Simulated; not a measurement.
Compare A (`C=C/C(Cl)=N/[SiH3]`) with its isomer B (`C=N/C([SiH3])=C\Cl`).

Calculated with an electronic-structure code (gas phase, PBE0-D4/def2-TZVP geometries, no zero-point term in ΔE). CBS: MP2 limit from def2 TZ/QZ plus the TZ coupled-cluster correction, frozen cores. Double bonds are as drawn, so ΔE can hold a change between cis and trans. Functionals use def2-TZVPP. B3LYP here is the variant with VWN-RPA as its local correlation; programs differ in this. One conformer a species, not always the lowest.

**Question.** Which is lower in electronic energy at CCSD(T)/CBS, and by how much? (An estimate is asked.)

**Answer.** The program gave: A, by 104.1 kJ/mol.

**Question.** Give E(B) − E(A) in kJ/mol with PBE0-D4, B2PLYP, B3LYP, B3LYP-D4, HF/def2-TZVPP, CCSD/def2-TZVPP, MP2/def2-TZVPP. (An estimate is asked.)

**Answer.** The calculation gave: PBE0-D4 100.0, B2PLYP 107.9, B3LYP 106.5, B3LYP-D4 105.5, HF/def2-TZVPP 109.0, CCSD/def2-TZVPP 101.3, MP2/def2-TZVPP 107.6. None reverses the order clearly.

Largest T1 diagnostic: 0.013.

Wall-clock times of runs on species here (12 atoms): PBE0-D4/def2-TZVPP single point (2 runs), 4.6 to 4.7 s each; CCSD(T)/def2-TZVPP single point (2 runs), 3.6 to 6 min each. They ran on 4 threads of Arm Neoverse V1 or Intel Xeon Platinum 8259CL. The hosts were shared with other jobs. The program was a development build.
